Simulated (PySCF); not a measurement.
Compound: C6HF5.
SMILES with atom numbers: `[F:1][CH:2]=[C:3]=[C:4]=[C:5]=[C:6]([F:7])[C:8]([F:9])([F:10])[F:11]` (hydrogens: H12 on C2)

Cartesian coordinates in Å at the PBE0-D3(BJ)/def2-SVP level; atoms count from 1:
```xyz
12
C6HF5 angstrom
F      4.3086    0.5424   -0.9352
C      3.5211    0.5093    0.1263
C      2.2559    0.1464    0.0713
C      1.0232   -0.1940    0.0720
C     -0.2119   -0.5305    0.0712
C     -1.4916   -0.8285    0.0591
F     -1.9642   -2.0560    0.2320
C     -2.6033    0.1722   -0.1466
F     -3.3335   -0.1549   -1.2108
F     -3.4147    0.1875    0.9098
F     -2.1167    1.3916   -0.3245
H      4.0268    0.8136    1.0495
```

Computed with PBE0-D3(BJ)/def2-SVP geometry optimisation, gas phase (PySCF).

Take the most abundant isotopes and a rigid rotor. 

(1) What are A, B and C (cm⁻¹)?

(2) Classify the top.

(3) Is it planar, by Δ = Ic − Ia − Ib?

(4) Give the other two planar moments, Paa and Pbb, and the rms extents of the mass along the axes.

(5) Predict some low-J microwave lines.

(6) Estimate the classical rotational partition function at 10 K, 25 K and 500 K.

Results:

(1) Ia = 191.71, Ib = 1309.52, Ic = 1388.78 u·Å²; 505379 MHz·u·Å²/I gives 2636, 385.9 and 363.9 MHz, that is A = 0.08793, B = 0.01287, C = 0.01214 cm⁻¹.

(2) A near-prolate asymmetric top. Ray's parameter κ = (2B − A − C)/(A − C) = -0.981; −1 is the prolate and +1 the oblate limit.

(3) Not planar: Δ = Ic − Ia − Ib = -112.45 u·Å². For a rigid frame Δ = −2 Σ m c², so Σ m c² = 56.23 u·Å² lies off the ab plane: 2.11 from hydrogen and 54.12 from heavier atoms. The atom farthest from that plane is 1.45 Å away.

(4) Paa = Σ m a² = (Ib + Ic − Ia)/2 = 1253.30 and Pbb = Σ m b² = (Ia + Ic − Ib)/2 = 135.49 u·Å². With the mass M = 168.00 u, the rms extents √(P/M) along a, b and c are 2.73, 0.90, 0.58 Å.

(5) The dipole components are |μa| = 2.13 D, |μb| = 0.03 D, |μc| = 1.26 D. Intensities carry the squares of the components, which stand as 1.00 : 0.00 : 0.35 (a : b : c). Some lines, for components of 0.1 D or more:

| type | branch | J(Ka,Kc) | MHz | lower level (cm⁻¹) |
| --- | --- | --- | --- | --- |
| a | R | 1(0,1) ← 0(0,0) | 750 | 0.000 |
| a | R | 2(1,2) ← 1(1,1) | 1478 | 0.100 |
| a | R | 2(0,2) ← 1(0,1) | 1499 | 0.025 |
| a | R | 2(1,1) ← 1(1,0) | 1522 | 0.101 |
| c | Q | 2(1,2) ← 2(0,2) | 2228 | 0.075 |
| c | Q | 1(1,1) ← 1(0,1) | 2250 | 0.025 |
| c | R | 1(1,0) ← 0(0,0) | 3022 | 0.000 |
| c | R | 2(1,1) ← 1(0,1) | 3794 | 0.025 |
| c | Q | 2(2,1) ← 2(1,1) | 6751 | 0.152 |
| c | R | 2(2,0) ← 1(1,0) | 8272 | 0.101 |
| c | R | 2(2,1) ← 1(1,1) | 8294 | 0.100 |

(6) Point group C1, symmetry number σ = 1; q = (√π/σ)·√((kT/h)³/(ABC)), k/h = 20836.6 MHz/K: 8760 at 10 K, 34600 at 25 K, 3100000 at 500 K.

Not checked by PBE0-D3(BJ)/def2-SVP frequencies. Zero-point vibration and centrifugal distortion are left out.

On one thread of an Intel Xeon Platinum 8488C, shared host with 192 logical CPUs at a one-minute load of 17, this took 97 s of wall time and 0.76 GiB of memory at its peak. That covers the optimisation of the geometry.
